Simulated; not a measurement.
Results at the PBE0-D4/def2-TZVP geometry: HOMO energy (B3LYP/def2-TZVPP) -6.18 eV; size of the dipole moment (ωB97M-V/def2-TZVPP) 1.49 D; LUMO energy (B3LYP/def2-TZVPP) -2.39 eV.

Each molecule was computed in one conformer, which needn't be the lowest.

(1) Which molecule gave them?
A. `CC[CH2][SbH2]`
B. `C[Se]CC=S`
C. `C=C=C[O][InH][CH3]`
D. `N/C=C(\N)F`

## Answers

(1) B. The others give `N/C=C(\N)F`: -5.59, 1.66, 0.56; `CC[CH2][SbH2]`: -6.72, 0.82, -0.42; `C=C=C[O][InH][CH3]`: -5.87, 2.22, -1.15.

B3LYP here is the variant with VWN-RPA as its local correlation; programs differ in this.

Wall time of a run on species here: PBE0-D4/def2-TZVP vibrational analysis, 2.2 min. It ran on one NVIDIA H100 GPU, with 2 threads of AMD EPYC 7R13. Shared host and GPU; development build.
